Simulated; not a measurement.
The numbers below are computed, except where a source is named.
No4+, configuration [Xe] 4f14 5d10 5f12 6s1 6p6 7s1 (not the ground configuration).

Code: a radial shooting solver on a logarithmic mesh with Libxc functionals. Model: scalar-relativistic Kohn-Sham, RPBE, spin-unpolarised, spherical densities, finite nucleus; Fermi nuclear charge, rms radius 5.9 fm (estimated from 0.836 A^(1/3) + 0.57 fm).

Energy parts (hartree):
total: -36536.3386
kinetic: 45152.0655
electron-nucleus: -94319.4605
Hartree: 13201.3282
exchange-correlation: -570.2717

Orbitals (lengths in bohr, moments of r in powers of bohr; <r^-3> diverges for s and p1/2; r(max) is where P^2 peaks; r(90%) holds 90 % of the orbital's charge):
| orbital | occ. | eigenvalue (hartree) | <r^-3> | r(max) | r(90%) |
|---|---|---|---|---|---|
| 1s | 2 | -5512.407 | - | 0.006633 | 0.0218 |
| 2s | 2 | -1075.726 | - | 0.04084 | 0.0765 |
| 2p | 6 | -856.7620 | 74710 | 0.03613 | 0.0770 |
| 3s | 2 | -281.7185 | - | 0.1166 | 0.186 |
| 3p | 6 | -222.3152 | 18890 | 0.1221 | 0.199 |
| 3d | 10 | -178.8189 | 1885 | 0.1004 | 0.188 |
| 4s | 2 | -77.34457 | - | 0.2584 | 0.386 |
| 4p | 6 | -58.02705 | 5242 | 0.2815 | 0.426 |
| 4d | 10 | -41.44577 | 486.4 | 0.2839 | 0.450 |
| 4f | 14 | -24.89620 | 112.8 | 0.2421 | 0.451 |
| 5s | 2 | -19.47548 | - | 0.5236 | 0.768 |
| 5p | 6 | -13.23974 | 1378 | 0.5882 | 0.880 |
| 5d | 10 | -7.49368 | 108.6 | 0.6535 | 1.03 |
| 5f | 12 | -2.22278 | 14.89 | 0.7729 | 1.49 |
| 6s | 1 | -4.27827 | - | 1.082 | 1.65 |
| 6p | 6 | -2.73791 | 239.2 | 1.301 | 2.05 |
| 7s | 1 | -1.36636 | - | 2.414 | 3.65 |

The highest occupied level is 7s at -37.181 eV. Summed over all electrons, <r^2> = 48.47 bohr^2, which gives a Langevin (diamagnetic) susceptibility term of -38.4 x 10^-6 cm^3/mol.

Run on one thread of a shared host, so times are rough (Arm Neoverse N1): 0.24 s of CPU time, 0.24 s wall, 15 iterations on 2266 mesh points.
